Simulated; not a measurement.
The numbers below are computed, except where a source is named.
Task: Coulomb parameter of the 4f shell of the dysprosium ion Dy3+ in the model configuration [Xe] 4f8 6p1, as a second difference U = [E(n + 0.5) + E(n - 0.5) - 2 E(n)] / (0.5)^2 with all orbitals relaxed. "Bare": the charge of the atom changes with n. "Screened": the 6p shell takes up the change at fixed total charge, which measures U(4f,4f) + U(6p,6p) - 2 U(4f,6p). Code: a radial shooting solver on a logarithmic mesh with Libxc functionals. Model: Dirac Kohn-Sham, PBEsol, spin-unpolarised, spherical densities, finite nucleus; open shells are shared between the two j in proportion to 2j + 1; Fermi nuclear charge, rms radius 5.2218 fm. Estimate both.

Result: U(bare) = 20.482 eV, U(screened by 6p) = 9.760 eV.

Time and hardware: 5 timed runs behind this took 0.16 s of wall time each, on one thread of Arm Neoverse V2. The hosts were shared with other jobs.
